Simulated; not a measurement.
Results of a calculation; reference values are marked as such.
Lr XVIII, configuration [Xe] 4f14 5d9 5f6 6s2 6p1 (not the ground configuration). Code: a radial shooting solver on a logarithmic mesh with Libxc functionals. Model: scalar-relativistic Kohn-Sham, PBEsol, spin-polarised, spherical densities, finite nucleus; open shells are filled with parallel spins first (spin-orbit coupling, left out, can overturn this in heavy ions); Fermi nuclear charge, rms radius 5.95 fm (estimated from 0.836 A^(1/3) + 0.57 fm).

Local quantities along the radius. ELF = 1/(1 + alpha^2) is the electron localisation function; alpha = (tau - tau_W)/tau_unif compares the Pauli kinetic energy density with that of the uniform gas (summed over spins); -r V(r) is the screened charge that the Kohn-Sham potential of spin up presents (atomic units); r v_xc is r times the local exchange-correlation potential of spin up (hartree bohr); 4 pi r^2 rho is in e/bohr. tau is taken from the large components.

r (bohr)	ELF	alpha	-r V(r)	r v_xc	4 pi r^2 rho
0.0005648	1.000	0.01404	102.6	-0.1324	20.86
0.0007472	1.000	0.01616	102.5	-0.1499	29.30
0.0009887	1.000	0.01909	102.3	-0.1726	40.52
0.001308	0.999	0.02330	102.0	-0.2009	55.02
0.001731	0.999	0.02960	101.7	-0.2352	72.98
0.002309	0.998	0.03994	101.2	-0.2762	94.57
0.003055	0.997	0.05704	100.7	-0.3208	116.9
0.004042	0.992	0.08830	99.91	-0.3677	137.5
0.005348	0.978	0.1505	98.97	-0.4135	151.6
0.007075	0.925	0.2845	97.77	-0.4534	155.1
0.009437	0.742	0.5898	96.22	-0.4841	147.1
0.01249	0.449	1.108	94.32	-0.5067	135.7
0.01652	0.336	1.406	91.97	-0.5468	136.6
0.02186	0.488	1.025	89.13	-0.6477	161.5
0.02892	0.707	0.6439	85.68	-0.7770	197.7
0.03858	0.728	0.6108	81.42	-0.8691	208.1
0.05104	0.490	1.020	76.54	-0.8913	180.4
0.06753	0.360	1.334	70.95	-0.9396	167.9
0.08936	0.612	0.7968	64.73	-1.132	198.4
0.1192	0.668	0.7057	57.73	-1.239	192.9
0.1577	0.352	1.355	50.56	-1.188	140.5
0.2086	0.507	0.9868	43.39	-1.361	145.2
0.2761	0.709	0.6411	36.56	-1.515	146.0
0.3653	0.429	1.154	30.62	-1.341	83.67
0.4872	0.407	1.206	25.72	-1.348	55.34
0.6446	0.654	0.7267	22.08	-1.508	48.52
0.8529	0.526	0.9499	19.67	-1.403	26.84
1.128	0.388	1.257	18.42	-1.130	9.648
1.493	0.202	1.990	17.71	-0.6756	1.871
1.991	0.019	7.248	17.45	-0.4515	0.1145
2.635	0.000	79.27	17.15	-0.1503	0.001638

On this mesh the ELF has minima near r = 0.017, 0.068, 0.18, 0.42 bohr, which separate the shells, and maxima near 0.033 (0.75), 0.10 (0.70), 0.28 (0.71), 0.64 (0.65).

Cost: the calculation behind this took 0.45 s on one thread (processor not recorded).
